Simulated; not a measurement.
Values are calculated unless marked as measured or tabulated.
Problem. The francium ion Fr11+ is in [Xe] 4f14 5d(3/2: 4, 5/2: 4). Level of theory: Dirac Kohn-Sham, relativistic LDA (MacDonald-Vosko exchange, VWN5 correlation), spin-unpolarised, spherical densities, finite nucleus; Fermi nuclear charge, rms radius of each element as measured or else 0.836 A^(1/3) + 0.57 fm (a radial shooting solver on a logarithmic mesh with Libxc functionals). Sub-shells are occupied by j as written (lower j first in brackets). One electron is removed from 5d3/2, 5p3/2, 5d5/2, 5p1/2 in turn, with full relaxation. Which removal costs least, and what does each cost?

Solution. 5d5/2 224.05 eV; 5d3/2 230.05 eV; 5p3/2 307.62 eV; 5p1/2 345.95 eV. The 5d5/2 electron leaves first.

Run times: 5 timed runs behind this needed 0.21 s of wall time each, on one thread (processor not recorded).
